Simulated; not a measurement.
Pulling on the N5–H6 bond in AlH6N (SMILES N.[AlH3]) (multiplicity 1 held, fragments rigid). Energies count from the point at 1.016 Å.
Geometry at that point (charge 0, multiplicity 1):
```xyz
8

Al    -0.64629    -0.10851     0.47669
H      0.06708    -0.81536     1.71784
H     -1.09282     1.41420     0.65275
H     -1.52516    -1.02711    -0.48912
N      1.00801     0.16924    -0.74348
H      0.74689     0.62278    -1.61427
H      1.44480    -0.71875    -0.97341
H      1.70493     0.75018    -0.28635
```

Restricted levels (R-, RO-) in cc, def2 and unpolarised 6-31G sets keep to the state of the molecule at rest. Unrestricted levels (U-) break spin symmetry where that is lower. Active spaces are followed from a long bond inwards. Levels need not reach the same state.

Correlated levels freeze the cores.

Run with an electronic-structure code (Gaussian basis) for Hartree–Fock, density functionals and correlated methods.

| level | energy at R = 3.251 Å (eV) |
|---|---|
| U-PBE/cc-pV(T+d)Z | 4.958 |
| R-r2SCAN/cc-pV(T+d)Z | 6.534 |
| R-B3LYP/cc-pV(T+d)Z | 6.736 |
| U-B3LYP/cc-pV(T+d)Z | ___ |
| U-wB97X-V/cc-pV(T+d)Z | 5.347 |
| U-SCS-MP2/cc-pV(T+d)Z | ___ |
| U-CCSD/cc-pV(T+d)Z | 5.320 |
| U-CCSD(T)/cc-pV(T+d)Z | 5.358 |
| FIC-MRCISD+Q on CASSCF(2,2)/cc-pV(T+d)Z | 5.336 |

**Question.** Fill in the missing entries.

**Answer.** 
- U-B3LYP/cc-pV(T+d)Z, energy at R = 3.251 Å (eV): 5.146
- U-SCS-MP2/cc-pV(T+d)Z, energy at R = 3.251 Å (eV): 5.482

Doubts at one or more of the structures used: a spin-contaminated determinant (U-PBE/cc-pV(T+d)Z, U-B3LYP/cc-pV(T+d)Z, U-wB97X-V/cc-pV(T+d)Z, U-SCS-MP2/cc-pV(T+d)Z, U-CCSD/cc-pV(T+d)Z, U-CCSD(T)/cc-pV(T+d)Z); a restricted determinant that unrestricted orbitals would lower (R-r2SCAN/cc-pV(T+d)Z, R-B3LYP/cc-pV(T+d)Z).

The program is a code for electronic structure.
